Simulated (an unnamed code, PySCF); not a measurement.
Pair of molecules: NH3 (SMILES N) (first 4 atoms) with CHF3 (SMILES FC(F)F); geometry from B3LYP-D3(BJ)/def2-TZVP, rigid monomers moved along the line of their centres of mass till N1···H9 is 2.04 Å.
(charge 0, multiplicity 1):
```xyz
9

N     -0.073    -0.100     0.029
H      0.720    -0.606    -0.349
H     -0.911    -0.581    -0.278
H     -0.078     0.817    -0.403
F      1.276     0.466     3.565
C      0.053     0.088     3.149
F     -0.836     0.985     3.613
F     -0.226    -1.102     3.713
H      0.012     0.025     2.060
```

Quantity: the interaction energy.

Monomers are frozen at their geometry in the pair; levels with a basis set take the counterpoise correction.

Frozen-core correlation. CBS: X⁻³ extrapolation of the correlation energy, Hartree–Fock from the larger set.

Run with the unnamed code with Gaussian orbitals; PySCF for the dispersion terms.

Costs are ratios of core time to PBE/def2-TZVPPD (roughly 10 s), for whole runs (searches for the state included, and forces where a run took them) on one shared machine, so rough; each difference counts from -3.58 kcal/mol (MP2/CBS(aug-cc-pVDZ, aug-cc-pVTZ) + ΔCCSD(T)/aug-cc-pVDZ, a level with limits of its own).

```csv
level,basis functions,cost,difference (kcal/mol)
PBE/def2-TZVPPD,262,×1,0.29
PBE-D3(BJ)/def2-TZVPPD,262,×1,-0.39
MP2/aug-cc-pVTZ,322,×1,0.24
PBE0/def2-TZVPPD,262,×1,-0.01
PBE0-D3(BJ)/def2-TZVPPD,262,×1,-0.64
B3LYP/def2-TZVPPD,262,×1,0.72
B3LYP-D3(BJ)/def2-TZVPPD,262,×1,-0.31
r2SCAN/def2-TZVPPD,262,×1,0.49
r2SCAN-D3(BJ)/def2-TZVPPD,262,×1,0.22
wB97X-V/def2-TZVPPD,262,×3,-0.06
wB97M-V/def2-TZVPPD,262,×3,0.01
CCSD(T)/aug-cc-pVDZ,151,×20,0.82
```
